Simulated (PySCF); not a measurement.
Match the calculated data to a structure.

All candidates are C2H11GeNSi.

| technique | computed result |
| --- | --- |
| Valence photoelectron | vertical ionisation energy: 8.93 eV [ΔSCF PBE0/def2-SVPD] |
| Rotational structure | rotational constants A, B, C: 5.148, 0.988, 0.858 GHz [PBE0-D3(BJ)/def2-SVP] |
| Dipole | 0.55 D [PBE0/def2-SVPD] |
| 13C NMR | chemical shifts (computed TMS as zero) by class: 9.6 (1 C), 9.2 (1 C) ppm [GIAO KT3/pcSseg-2] |
| XPS | Si2p3/2 106.4, C1s 290.1, C1s 290.7, N1s 403.8, Si1s 1846.3 eV [ΔSCF SCAN, pcX-2 on the ionised atom, pcseg-1 elsewhere, spin-free X2C, 2p3/2 from a spin–orbit splitting computed afterwards within the 2p shell] |
| UV, first state | lowest singlet excitation: 5.84 eV (212 nm, f = 0.006) [TDDFT PBE0/def2-SVPD] |
| Polarisability | 91.2 au [PBE0/def2-SVPD] |
| NMR, other nuclei | isotropic shieldings of nuclei other than C and H, by class: 259 (1 N), 379 (1 Si), 1483 (1 Ge) ppm [GIAO KT3/pcSseg-2] |

Electronic properties: PySCF, gas phase, density fitting. Levels stand in brackets. The structure is a single PBE0-D3(BJ)/def2-SVP conformer in the gas phase; no vibrational or solvent corrections. Relativistic effects, spin–orbit coupling among them, are left out (core-ionisation runs apart) although an element past zinc is present. NMR values are class means; diastereotopic atoms form classes of their own.

Question: Which candidate is it?
A. `CN[SiH2][CH2][GeH3]`
B. `C[SiH](C)[NH][GeH3]`
C. `C[N](C)[GeH2][SiH3]`
D. `CC[SiH2][NH][GeH3]`

Answer: D. It is `CC[SiH2][NH][GeH3]`. Numbering: `[CH3:1][CH2:2][SiH2:3][NH:4][GeH3:5]`. 2 carbons fall into 2 classes; from least to most shielded: methyl carbon [C1] (9.6 ppm), sp3 carbon bound to silicon [C2] (9.2 ppm). The other shieldings belong to: 259 ppm, silicon-bound nitrogen [N4]; 379 ppm, SiH2 silicon [Si3]; 1483 ppm, germanium bonded to N and 3 H [Ge5]. The core levels belong to: Si2p3/2 106.4 eV, SiH2 silicon [Si3]; C1s 290.1 eV, sp3 carbon bound to silicon [C2]; C1s 290.7 eV, methyl carbon [C1]; N1s 403.8 eV, silicon-bound nitrogen [N4]; Si1s 1846.3 eV, SiH2 silicon [Si3]. No core level of Ge was computed. The first electron is taken from the HOMO, whose largest Löwdin shares are 0.54 on the silicon-bound nitrogen, 0.12 on the SiH2 silicon, 0.09 on the germanium bonded to N and 3 H and 0.08 on an Si–H hydrogen. The optimised geometry has point group C1 and is an asymmetric top.

The others, at the same levels:
- `CN[SiH2][CH2][GeH3]` fails: its computed 13C shifts are 34.0 (1 C), -7.9 (1 C) ppm and core binding energies are Si2p3/2 106.5, C1s 289.9, C1s 291.5, N1s 404.3, Si1s 1846.4 eV.
- `C[SiH](C)[NH][GeH3]` fails: it has 1 carbon class against 2; its computed 13C shifts are -0.1 (2 C) ppm, core binding energies are Si2p3/2 106.3, C1s 289.9 (×2), N1s 403.7, Si1s 1846.2 eV and smallest rotational constant is 0.958 GHz (against 0.858 GHz).
- `C[N](C)[GeH2][SiH3]` fails: it has 1 carbon class against 2; its computed 13C shifts are 44.7 (2 C) ppm, core binding energies are Si2p3/2 106.3, C1s 291.3 (×2), N1s 404.0, Si1s 1846.0 eV and rotational constant A is 3.396 GHz (against 5.148 GHz).

Each candidate is one conformer, not necessarily the lowest. The conformers computed, where there is a choice (atom-mapped SMILES and torsion angles):
- `[CH3:1][CH2:2][SiH2:3][NH:4][GeH3:5]`: C1–C2–Si3–N4 180°, C2–Si3–N4–Ge5 -27°
- `[CH3:1][NH:2][SiH2:3][CH2:4][GeH3:5]`: C1–N2–Si3–C4 172°, N2–Si3–C4–Ge5 58°
- `[CH3:1][SiH:2]([CH3:3])[NH:4][GeH3:5]`: C1–Si2–N4–Ge5 -146°
- `[CH3:1][N:2]([CH3:3])[GeH2:4][SiH3:5]`: C1–N2–Ge4–Si5 72°

Time and hardware: 12 timed runs behind this (inputs of 16 atoms) took 35 s to 4.4 min of wall time each (median 89 s), on one thread of various Arm Neoverse processors. Of these: TDDFT PBE0/def2-SVPD, 83 s; KT3/pcSseg-2 NMR shielding (4 runs), 87 s to 2.6 min each; PBE0-D3(BJ)/def2-SVP geometry optimisation (3 runs), 1.7 to 4.4 min each. This isn't a like-for-like benchmark. The hosts were shared with other jobs.
